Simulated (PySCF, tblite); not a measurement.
Isomers of C2H9ClSSi3. Computed values, GFN2-xTB/tblite, gas phase, harmonic and unscaled. Against measured fundamentals such values can be off by several per cent, at times by over 20. Modes of hydrogen on silicon can be 10 to 20 % off. One conformer each.

Electronic energies: PBE0/pcSseg-1 single points on the GFN2-xTB geometries (PySCF, gas phase).

| SMILES | electronic energy, lowest = 0 (kcal/mol) |
| --- | --- |
| CS[Si@@H]1C[SiH2][Si@H]1Cl | 11.8 |
| [SiH3][C@@H]1CS[Si@H]1[SiH2]Cl | 24.6 |
| Cl[SiH2][Si@@H]1C[SiH2]CS1 | 0.0 |
| C=C[Si@@H](Cl)[SiH2]S[SiH3] | 16.2 |

Task: How do GFN2-xTB zero-point energies change the relative energies?

Result: 
```json
{"SMILES": "Cl[SiH2][Si@@H]1C[SiH2]CS1", "ZPE (kcal/mol)": "61.8", "of it from modes above 1550 cm⁻¹": "33.0", "electronic (kcal/mol)": "0.0", "with ZPE, lowest = 0 (kcal/mol)": "0.0", "lowest mode (cm⁻¹)": "20", "rings": "1"}
{"SMILES": "CS[Si@@H]1C[SiH2][Si@H]1Cl", "ZPE (kcal/mol)": "62.5", "of it from modes above 1550 cm⁻¹": "34.1", "electronic (kcal/mol)": "11.8", "with ZPE, lowest = 0 (kcal/mol)": "12.5", "lowest mode (cm⁻¹)": "34", "rings": "1"}
{"SMILES": "C=C[Si@@H](Cl)[SiH2]S[SiH3]", "ZPE (kcal/mol)": "59.2", "of it from modes above 1550 cm⁻¹": "35.0", "electronic (kcal/mol)": "16.2", "with ZPE, lowest = 0 (kcal/mol)": "13.6", "lowest mode (cm⁻¹)": "24", "rings": "0"}
{"SMILES": "[SiH3][C@@H]1CS[Si@H]1[SiH2]Cl", "ZPE (kcal/mol)": "60.5", "of it from modes above 1550 cm⁻¹": "31.9", "electronic (kcal/mol)": "24.6", "with ZPE, lowest = 0 (kcal/mol)": "23.3", "lowest mode (cm⁻¹)": "19", "rings": "1"}
```

The zero-point energies span 3.3 kcal/mol, from `C=C[Si@@H](Cl)[SiH2]S[SiH3]` to `CS[Si@@H]1C[SiH2][Si@H]1Cl`. The order is unchanged.

Task: And how do the electronic energies of GFN2-xTB itself compare?

Result: `Cl[SiH2][Si@@H]1C[SiH2]CS1` 1.7; `CS[Si@@H]1C[SiH2][Si@H]1Cl` 22.8; `C=C[Si@@H](Cl)[SiH2]S[SiH3]` 0.0; `[SiH3][C@@H]1CS[Si@H]1[SiH2]Cl` 4.7 kcal/mol, lowest = 0. Against the energies above, taken from the same isomer `Cl[SiH2][Si@@H]1C[SiH2]CS1`, the largest difference is 21.6 kcal/mol.

Wall-clock times with 16 atoms in the input: PBE0/pcSseg-1 NMR shielding in PySCF (4 runs), 31 to 65 s each. They ran on one thread of Arm Neoverse N1 or Arm Neoverse V2. The times give a sense of scale. The hosts were shared with other jobs.
